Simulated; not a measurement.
Reactions of `[BH2][GeH2][O]C`.

Computed with an electronic-structure code on PBE0-D4/def2-TZVP structures; ΔE is electronic, products minus reactants. CBS: MP2 limit from def2 TZ/QZ plus the TZ coupled-cluster correction, frozen cores. This one scheme is used for every species. Functionals use def2-TZVPP. For Ge outer-core shells are correlated without core-valence functions, which leaves a few kJ/mol of doubt a bond. Scalar relativity is left out up to krypton. One conformer a species, not always the lowest.

```csv
reaction,ωB97X-V (kJ/mol)
`[BH2][GeH2][O]C` + `N[BH][GeH3]` → `[BH2][GeH2][BH]N` + `C[O][GeH3]`,0
`[BH2][GeH2][O]C` → `BOC` + `[GeH2]`,36
`[BH2][GeH2][O]C` + H₂S → `C[O][GeH2][SH]` + BH₃,-64
`[BH2][GeH2][O]C` + `CSC=N` → `BN=CSC` + `C[O][GeH3]`,-127
`[BH2][GeH2][O]C` + CH₄ → `[BH2][GeH2][CH3]` + CH₃OH,49
`[BH2][GeH2][O]C` + `[SiH3]S` → `BS[SiH3]` + `C[O][GeH3]`,-102
```

Problem. Give the CCSD(T)/CBS values in the same order. (Estimate.)

Solution. The program gave: -3, 31, -62, -125, 44, -102 kJ/mol.

Largest T1 diagnostic: 0.015, for `BN=CSC`.

Wall-clock times of runs on species here: PBE0-D4/def2-TZVP vibrational analysis (13 runs), 1.7 s to 1.8 min each. They ran on 2 to 4 threads of various AMD EPYC, Arm Neoverse and Intel Xeon processors (where recorded). Some shared hosts; development build.
